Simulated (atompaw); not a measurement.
## PBE PAW (atompaw) dataset for iodine (I), scalar-relativistic all-electron reference.

Input for atompaw 4.2.0.5:

```
I 53
GGA-PBE scalarrelativistic loggrid 1500 logderivrange -6 5 276
5 5 4 0 0 0
5 1 5
0 0 0
c
c
c
c
v
c
c
c
v
c
v
2
1.85 1.45 1.25 1.05
y
-0.6
n
y
0.75
n
y
-2.7
n
bloechl sinc
3 0 troulliermartins
PWSCFOUT
UPFDX 0.0125d0 UPFXMIN -7.d0 UPFZMESH 53.d0
END
```

Command:

```bash
atompaw < I.input > I.log
```

The program printed (summary file):

```
[... start of the log left out ...]
   Valence                  :     -551.21206676033285

 PAW parameters:
       lmax =            2
         rc =    1.8541551886067384
        irc =         1069
   rc_shape =    1.4518554596766402
    rc_vloc =    1.2514964770542960
    rc_core =    1.0508796894548496
   Vloc: Norm-conserving Troullier-Martins with l= 3;e=   0.0000E+00
   Projector type: Bloechl + Gram-Schmidt ortho.
   Sinc^2 compensation charge shape zeroed at   1.4519E+00

 Number of basis functions     6
 No.   n  nodes  l      Energy         Cp coeff         Occ
  1    5    4    0   -0.1279426E+01 -0.5267862E+02  0.2000000E+01
  2  999    5    0   -0.6000000E+00 -0.2700439E+02  0.0000000E+00
  3    5    3    1   -0.5208079E+00 -0.3922740E+02  0.5000000E+01
  4  999    4    1    0.7500000E+00 -0.2167423E+02  0.0000000E+00
  5    4    1    2   -0.3695419E+01 -0.1095001E+02  0.1000000E+02
  6  999    2    2   -0.2700000E+01 -0.1181774E+02  0.0000000E+00

 Eigenvalues of overlap operator (in the basis of projectors):
    1       -3.67242409E-02
    2       -6.77986880E-04
    3        5.01845569E-02
    4        3.47381022E-01
    5        1.09107519E+00
    6        3.05070229E+00

The overlap operator has at least one negative eigenvalue!
It might be not positive definite...
Program is stopping.
This probably means that your projectors are too similar
or that your PAW basis is incomplete.
Advice: try to change your input parameters (f.i. : reference energies).
```

The run stopped because the overlap operator built from these waves and projectors is not positive definite.

The run took about 3.3 s on one core of a shared server CPU.
